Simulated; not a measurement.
Reactions of `[SiH3][CH2][GeH2][PH2]`.

Gas-phase electronic energies from the program, PBE0-D4/def2-TZVP geometries. CCSD(T)/CBS adds triple-zeta CCSD(T) − MP2 to the extrapolated MP2 energy (def2 sets, frozen cores). This one scheme is used for every species. Functionals use def2-TZVPP. For Ga, Ge outer-core shells are correlated without core-valence functions, which leaves a few kJ/mol of doubt a bond. Scalar relativity is left out up to krypton. One conformer a species, not always the lowest. Close contacts that the SMILES don't draw, and that count in the energies: Ga···S 2.53 Å in `S[PH][GaH2]`.

```
                                                                                    reaction  ωB97M-V (kJ/mol)  ωB97X-V (kJ/mol)  r2SCAN-D4 (kJ/mol)  B2PLYP (kJ/mol)  CCSD(T)/CBS(def2) (kJ/mol)
                             `[SiH3][CH2][GeH2][PH2]` + BH₃ → `[BH2][GeH2][CH2][SiH3]` + PH₃                34                33                  34               36                          33
                  `[SiH3][CH2][GeH2][PH2]` + `CC(=N)S` → `[PH2][GeH2][SH]` + `CC(=N)C[SiH3]`               -54               -54                 -48              -51                         -49
                              `[SiH3][CH2][GeH2][PH2]` + H₂S → `[PH2][GeH2][SH]` + `C[SiH3]`               -57               -57                 -61              -60                         -52
                                        `[SiH3][CH2][GeH2][PH2]` → `[CH3][GeH]([SiH3])[PH2]`               -15               -17                 -21              -18                         -17
                              `[SiH3][CH2][GeH2][PH2]` + H₂S → `[SiH3][CH2][GeH2][SH]` + PH₃               -25               -25                 -22              -23                         -22
            `[SiH3][CH2][GeH2][PH2]` + `C#C[SiH2]S` → `C#C[SiH2]P` + `[SiH3][CH2][GeH2][SH]`                11                10                  11               13                          12
          `[SiH3][CH2][GeH2][PH2]` + `S[PH][GaH2]` → `P[PH][GaH2]` + `[SiH3][CH2][GeH2][SH]`                -7               -11                  -9               -6                          -8
                             `[SiH3][CH2][GeH2][PH2]` + NH₃ → `[NH2][GeH2][CH2][SiH3]` + PH₃                22                20                  28               22                          25
                                             `[SiH3][CH2][GeH2][PH2]` → `[CH3][GeH2][SiH2]P`                -7               -11                 -15               -9                          -9
`[SiH3][CH2][GeH2][PH2]` + `O[SiH2][AlH][Cl]` → `[OH][GeH2][CH2][SiH3]` + `P[SiH2][AlH][Cl]`                49                46                  45               49                          47
```

Largest T1 diagnostic: 0.014, for `P[PH][GaH2]`.

Wall times of runs on species here (3 to 14 atoms): PBE0-D4/def2-TZVPP single point (21 runs), 0.25 to 23 s each; B97M-V/def2-TZVPP single point (14 runs), 0.55 to 15 s each; wB97X-V/def2-TZVPP single point (21 runs), 0.45 to 44 s each; wB97M-V/def2-TZVPP single point (21 runs), 0.7 to 59 s each; PBE0-D4/def2-TZVP vibrational analysis (14 runs), 2.9 s to 3 min each; CCSD(T)/def2-TZVPP single point (21 runs), 0.3 s to 13 min each. They ran on 2 to 4 threads of various AMD EPYC and Arm Neoverse processors (where recorded). Some hosts were shared, so the times are rough. The program was a development build.
